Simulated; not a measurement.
The numbers below are computed, except where a source is named.
Q: The radon ion Rn70+, configuration [Ne] 3s2 3p4 (the NIST ground configuration). Code: a radial shooting solver on a logarithmic mesh with Libxc functionals. Model: Dirac Kohn-Sham, XLYP, spin-unpolarised, spherical densities, finite nucleus; open shells fill j = l - 1/2 first; Fermi nuclear charge, rms radius 5.6915 fm. Some entries of the table are withheld. Estimate them.

| orbital | occ. | eigenvalue (eV) | <r> (bohr) |
|---|---|---|---|
| 1s1/2 | 2 | -104458.9 | (1) |
| 2s1/2 | 2 | -23768.68 | 0.06193 |
| 2p1/2 | 2 | (2) | 0.05051 |
| 2p3/2 | 4 | (3) | 0.05965 |
| 3s1/2 | 2 | (4) | (5) |
| 3p1/2 | 2 | (6) | 0.1419 |
| 3p3/2 | 2 | (7) | 0.1557 |

A: 
(1) 1s1/2 <r> (bohr): 0.01504
(2) 2p1/2 eigenvalue (eV): -23169.88
(3) 2p3/2 eigenvalue (eV): -20363.52
(4) 3s1/2 eigenvalue (eV): -9473.562
(5) 3s1/2 <r> (bohr): 0.1519
(6) 3p1/2 eigenvalue (eV): -9249.675
(7) 3p3/2 eigenvalue (eV): -8500.635

Cost: the calculation behind this took 0.08 s of wall time on one thread (processor not recorded).
